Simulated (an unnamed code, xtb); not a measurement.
# Loss of CH4: Al(CH3)2(OH) → Al(CH3)O + CH4

Species: Al(CH3)2(OH), singlet; Al(CH3)O, singlet; CH4 (methane) `C`, singlet. 

Shapes, held fixed at every level: PBE0-D4/def2-TZVP. Programs: unnamed code, xtb 6.7.1. Electronic energies: no zero-point or thermal term.

```
                level                   kind  ΔE (kJ/mol)  less CCSD(T)/CBS estimate core time (sum over the molecules)
             GFN0-xTB         semi-empirical        -14.1                     -231.0                                  –
          HF/def2-SVP           Hartree–Fock       +256.9                      +40.0                                  –
        HF/def2-TZVPP           Hartree–Fock       +247.4                      +30.5                                  –
  B3LYP-D4/def2-TZVPP          global hybrid       +208.1                       -8.8                               22 s
  BHLYP-D4/def2-TZVPP          global hybrid       +238.8                      +21.9                               15 s
r2SCAN0-D4/def2-TZVPP          global hybrid       +237.9                      +21.0                               25 s
     CCSD(T)/def2-SVP  coupled cluster or CI       +202.7                      -14.2                               16 s
 CCSD(T)/CBS estimate  coupled cluster or CI       +216.9                        0.0                             17 min
```

The highest level, CCSD(T)/CBS estimate, gives ΔE = +216.9 kJ/mol; the levels span -14.1 to +256.9. They disagree on the sign: 7 of 8 are positive. GFN0-xTB strays far from the other rows. The column of differences is taken from that level and isn't an error. No measured value is set beside it here. The CBS estimate extrapolates MP2 from def2-TZVPP and def2-QZVPP and adds CCSD(T) − MP2 in the triple-zeta set, cores frozen. Core time is wall time times threads, on shared x86 and Arm servers, and rough.

Timing: wall time, on various AMD EPYC, Arm Neoverse and Intel Xeon processors (where recorded). CCSD(T)/def2-TZVPP single point in the unnamed code (3 runs, 5 to 11 atoms), 0.55 s to 3.5 min each on 2 threads. Each time covers all that its run computed. Some hosts were shared with other jobs. The unnamed code was a development build.
